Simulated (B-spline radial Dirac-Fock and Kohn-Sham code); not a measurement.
**Elastic scattering of 95.7 eV electrons by the Cf atom**

Level of theory: relativistic (Dirac) partial waves in the static field of the Dirac-Fock atom with Furness-McCarthy exchange, without polarisation or absorption potentials; an atomic code on a B-spline grid. Below a few hundred eV the neglected polarisation potential matters, most of all at small angles.

Input file task.json (cfg lists n, l and occupation; rrms is the nuclear radius in fm):

```json
{"items": [{
  "Z": 98,
  "q": 0,
  "cfg": [[1, 0, 2], [2, 0, 2], [2, 1, 6], [3, 0, 2], [3, 1, 6], [3, 2, 10], [4, 0, 2], [4, 1, 6], [4, 2, 10], [4, 3, 14], [5, 0, 2], [5, 1, 6], [5, 2, 10], [5, 3, 10], [6, 0, 2], [6, 1, 6], [7, 0, 2]],
  "A": 251,
  "rrms": 5.8435,
  "do": "elastic",
  "energies": [[95.7, 0]],
  "theta": [0, 10, 20, 30, 40, 50, 60, 70, 80, 90, 100, 110, 120, 130, 140, 150, 160, 170, 180]
}]}
```

Run with: `python xray2_run.py task.json out`

| θ (°) | dσ/dΩ (a₀²/sr) | Sherman function |
| --- | --- | --- |
| 0 | 174 | 0.000 |
| 10 | 84.9 | 0.010 |
| 20 | 14.3 | 0.028 |
| 30 | 0.653 | -0.147 |
| 40 | 0.843 | -0.203 |
| 50 | 1.31 | -0.033 |
| 60 | 0.498 | 0.130 |
| 70 | 0.0778 | 0.912 |
| 80 | 0.382 | -0.001 |
| 90 | 0.478 | -0.190 |
| 100 | 0.275 | -0.517 |
| 110 | 0.597 | -0.201 |
| 120 | 1.40 | -0.025 |
| 130 | 1.48 | 0.032 |
| 140 | 0.486 | 0.120 |
| 150 | 0.116 | -0.081 |
| 160 | 2.13 | -0.039 |
| 170 | 5.59 | -0.015 |
| 180 | 7.32 | 0.000 |

Problem. What integrated cross sections go with this distribution?

Solution. The total elastic cross section is 34.0 a₀², the first transport cross section 12.1 a₀² and the second, weighted with (3/2) sin²θ, 9.41 a₀². The mean deflection is ⟨1 − cos θ⟩ = 0.357, and 18 % of the collisions scatter beyond 90°.

On this grid of angles the cross section has minima near 30°, 70°, 100°, 150°, from interference among the few low partial waves with large phase shifts.

Phase shifts modulo π (rad) for κ = −1 to −5: 0.129, 0.591, 0.812, 0.327, 1.316.

Values without a named source are computed, but for edge energies of neutral atoms, which are taken from tables.
